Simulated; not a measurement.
Reactions of CH₆AlBN₂, SMILES `C=N[BH][AlH][NH2]`.

Computed with an electronic-structure code on PBE0-D4/def2-TZVP structures; ΔE is electronic, products minus reactants. CBS: MP2 limit from def2 TZ/QZ plus the TZ coupled-cluster correction, frozen cores. This one scheme is used for every species. Functionals use def2-TZVPP. B3LYP here is the variant with VWN-RPA as its local correlation; programs differ in this. For Br, Se outer-core shells are correlated without core-valence functions, which leaves a few kJ/mol of doubt a bond. Scalar relativity is left out up to krypton. One conformer a species, not always the lowest. Close contacts that the SMILES don't draw, and that count in the energies: Br···Al 2.84 Å in `[NH2][AlH][CH2]Br`.

```csv
reaction,B3LYP-D4 (eV)
`C=N[BH][AlH][NH2]` + CH₃OH → `C[O][AlH][NH2]` + `BN=C`,-1.54
`C=N[BH][AlH][NH2]` + `CBr` → `[NH2][AlH][CH2]Br` + `BN=C`,-0.17
`C=N[BH][AlH][NH2]` + acetylene → `C#[C][AlH][NH2]` + `BN=C`,-0.82
`C=N[BH][AlH][NH2]` + `C#COC` → `C[O][AlH][NH2]` + `C#CBN=C`,-2.71
`C=N[BH][AlH][NH2]` + `N=CC[SiH3]` → `C=NBC[SiH3]` + `N=[CH][AlH][NH2]`,-0.30
`C=N[BH][AlH][NH2]` + CH₄ → `C=NBC` + `[NH2][AlH2]`,-0.03
`C=N[BH][AlH][NH2]` + `[AlH2][SeH]` → `[NH2][AlH][AlH2]` + `C=NB[SeH]`,0.64
`C=N[BH][AlH][NH2]` + `BO` → `B[O][AlH][NH2]` + `BN=C`,-1.58
`C=N[BH][AlH][NH2]` + `F[SiH2][SiH3]` → `[NH2][AlH][SiH](F)[SiH3]` + `BN=C`,-0.18
```

Q: Give the CCSD(T)/CBS values in the same order. (Estimate.)

A: the program gave: -1.52, -0.20, -0.83, -2.84, -0.36, -0.06, 0.61, -1.56, -0.17 eV.

Largest T1 diagnostic: 0.017, for `C=N[BH][AlH][NH2]`.

Wall-clock times of runs on species here (4 to 13 atoms): PBE0-D4/def2-TZVPP single point (23 runs), 0.25 to 5.5 s each; PBE0-D4/def2-TZVP vibrational analysis (20 runs), 1.7 s to 3.9 min each. They ran on 2 to 4 threads of various Arm Neoverse and Intel Xeon processors (where recorded). Some hosts were shared with other jobs. The program was a development build.
